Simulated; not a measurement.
Species: Tc3+. Configuration: [Ar] 3d10 4s2 4p5.5 4d4 4f0.5 (fractional occupations, a model configuration).

Method: non-relativistic Kohn-Sham, PBE, spin-polarised, spherical densities, point nucleus; open shells are filled with parallel spins first (spin-orbit coupling, left out, can overturn this in heavy ions); relativity is left out, which matters for an element this heavy; computed with a radial shooting solver on a logarithmic mesh with Libxc functionals.

Energy parts (hartree):
| part | energy |
|---|---|
| total | -4203.33607 |
| kinetic | 4201.49301 |
| electron-nucleus | -9952.11295 |
| Hartree | 1672.12454 |
| exchange-correlation | -124.84067 |

Orbitals (lengths in bohr, moments of r in powers of bohr; <r^-3> diverges for s and p1/2; r(90%) holds 90 % of the orbital's charge):
| orbital | occ. | eigenvalue (hartree) | r(90%) | <r^-3> | <r> |
|---|---|---|---|---|---|
| 1s up | 1 | -748.0668 | 0.0631 | - | 0.03545 |
| 1s down | 1 | -748.0639 | 0.0631 | - | 0.03545 |
| 2s up | 1 | -106.0158 | 0.238 | - | 0.1547 |
| 2s down | 1 | -105.9895 | 0.238 | - | 0.1547 |
| 2p up | 3 | -97.98391 | 0.215 | 2488 | 0.1325 |
| 2p down | 3 | -97.96298 | 0.215 | 2488 | 0.1325 |
| 3s up | 1 | -19.49531 | 0.630 | - | 0.4273 |
| 3s down | 1 | -19.47999 | 0.630 | - | 0.4272 |
| 3p up | 3 | -16.37766 | 0.635 | 415.5 | 0.4215 |
| 3p down | 3 | -16.35976 | 0.635 | 415.2 | 0.4213 |
| 3d up | 5 | -10.65671 | 0.634 | 62.27 | 0.3982 |
| 3d down | 5 | -10.63062 | 0.633 | 62.25 | 0.3979 |
| 4s up | 1 | -3.86732 | 1.56 | - | 1.074 |
| 4s down | 1 | -3.72263 | 1.55 | - | 1.070 |
| 4p up | 3 | -2.94314 | 1.70 | 64.41 | 1.159 |
| 4p down | 2.5 | -2.79341 | 1.70 | 65.57 | 1.155 |
| 4d up | 4 | -1.48875 | 2.23 | 6.262 | 1.456 |
| 4d down | 0 | -1.33972 | 2.27 | 6.222 | 1.473 |
| 4f up | 0.5 | -0.43620 | 5.69 | 0.09800 | 3.640 |

The highest occupied level is 4f up at -11.869 eV. The configuration is held as typed, so some empty levels lie below it. The spin density at the nucleus is -2.015 e/bohr^3 (1s -0.155, 2s -0.582, 3s 0.251, 4s -1.529). Summed over all electrons, <r^2> = 32.42 bohr^2, which gives a Langevin (diamagnetic) susceptibility term of -25.7 x 10^-6 cm^3/mol. Virial ratio -V/T = 2.00044. The density falls to 0.001 e/bohr^3 at r = 3.63 bohr.

Timing: the run behind this took 0.17 s (wall time) on one thread (processor not recorded).
